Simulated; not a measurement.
Results of a calculation; reference values are marked as such.
Ho II, configuration [Xe] 4f11 6s1 (the NIST ground configuration). Level of theory: scalar-relativistic Kohn-Sham, SCAN, spin-unpolarised, spherical densities, finite nucleus; meta-GGA in the generalised Kohn-Sham scheme; Fermi nuclear charge, rms radius 5.2022 fm (a radial shooting solver on a logarithmic mesh with Libxc functionals).

Radial electron density D(r) = 4 pi r^2 rho(r):

```
   r/bohr * D(r) (the largest magnitude, 120, reaches the edge; | marks zero)
 0.002568 |         *
  0.00299 |           *
 0.003481 |             *
 0.004052 |                *
 0.004717 |                    *
 0.005491 |                       *
 0.006444 |                           *
 0.007502 |                               *
 0.008734 |                                   *
  0.01017 |                                     *
  0.01184 |                                       *
  0.01389 |                                        *
  0.01617 |                                        *
  0.01882 |                                       *
  0.02192 |                                     *
  0.02551 |                                    *
  0.02994 |                                    *
  0.03485 |                                      *
  0.04058 |                                          *
  0.04724 |                                                *
  0.05499 |                                                    *
  0.06453 |                                                      *
  0.07513 |                                                    *
  0.08746 |                                               *
   0.1018 |                                          *
   0.1185 |                                        *
    0.138 |                                           *
   0.1619 |                                               *
   0.1885 |                                                *
   0.2195 |                                          *
   0.2555 |                                *
   0.2974 |                        *
    0.349 |                     *
   0.4063 |                       *
    0.473 |                         *
   0.5507 |                        *
   0.6411 |                   *
   0.7523 |             *
   0.8758 |         *
     1.02 |      *
    1.187 |     *
    1.382 |    *
    1.622 |  *
    1.888 | *
    2.198 |*
    2.559 |*
    2.979 *
    3.467 *
    4.069 *
    4.737 *
    5.515 *
     6.42 *
    7.474 *
    8.771 *
    10.21 *
```

D(r) has 4 maxima, at r = 0.0142, 0.0640, 0.178, 0.488 bohr, and minima at 0.0274, 0.117, 0.346 bohr, inside which lie 1.94, 11.13, 29.55 electrons.

Cost: the calculation behind this took 0.33 s (wall time) on one thread (processor not recorded).
